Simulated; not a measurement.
`C[S][Zn][NH2]` + BH₃ → `[BH2][Zn][NH2]` + CH₃SH at 400 K and 1 bar (formal exchange of groups at a Zn–S bond).

Program: an electronic-structure code. Geometries: PBE0-D4/def2-TZVP. ΔE: electronic, gas phase. CCSD(T)/CBS is the MP2 limit (def2-TZVPP, def2-QZVPP) plus CCSD(T) − MP2 in def2-TZVPP, frozen cores. This one scheme is used for every species. Scalar relativity is left out up to krypton. Each species was taken in one conformer, which may not be the lowest.

```csv
species,CCSD(T)/CBS energy (Eh),H − E (kJ/mol),S (J/(mol·K))
`C[S][Zn][NH2]`,-2271.95901,200.0,387.1
BH₃,-26.55200,82.6,199.4
`[BH2][Zn][NH2]`,-1860.24610,141.9,339.8
CH₃SH,-438.22835,138.7,269.4
```

H − E and S are ideal-gas, rigid-rotor, harmonic terms from PBE0-D4/def2-TZVP, for one conformer and one mirror image of each species. 1 Eh = 2625.50 kJ/mol, R = 8.31446 J/(mol·K).

**Question.** By hand: ΔE, ΔH, ΔS and ΔG.

**Answer.** ΔE = (-1860.24610) + (-438.22835) − (-2271.95901) − (-26.55200) = 0.03656 Eh = 96.0 kJ/mol. Δ(H − E) = 141.9 + 138.7 − 200.0 − 82.6 = -2.0, so ΔH = 94.0 kJ/mol. ΔS = 339.8 + 269.4 − 387.1 − 199.4 = 22.7 J/(mol·K). ΔG = 94.0 − 400 × (22.7)/1000 = 84.9 kJ/mol.

**Question.** By hand: the equilibrium constant, and the temperature at which ΔG would vanish if ΔH and ΔS stayed fixed.

**Answer.** log₁₀ K = −ΔG/(RT ln 10) = -11.1. ΔG = 0 at ΔH/ΔS = 4141 K, far beyond where these terms or the molecules hold.

ΔH outweighs TΔS. A doubt of 5 kJ/mol in ΔE shifts log₁₀ K by 0.7 here. Other conformers and mirror images would add mixing entropy, several J/(mol·K) or more a flexible species. These are equilibria of isolated gas molecules and say nothing of rates. Largest T1 diagnostic: 0.016 (customary marks: 0.02 for closed shells, 0.045 for open ones).

Wall-clock times of runs on species here (4 to 9 atoms): CCSD(T)/def2-TZVPP single point (2 runs), 0.85 to 1.4 s each; PBE0-D4/def2-TZVPP single point (4 runs), 0.35 to 3.1 s each; CCSD(T)/def2-QZVPP single point (2 runs), 4.6 to 14 s each; PBE0-D4/def2-TZVP relaxation (4 runs), 2 to 47 s each; PBE0-D4/def2-TZVP vibrational analysis (4 runs), 3.5 s to 2 min each. They ran on 2 to 4 threads of Arm Neoverse V1 or Intel Xeon 6975P-C (where recorded). Some hosts were shared, and the program was a development build.
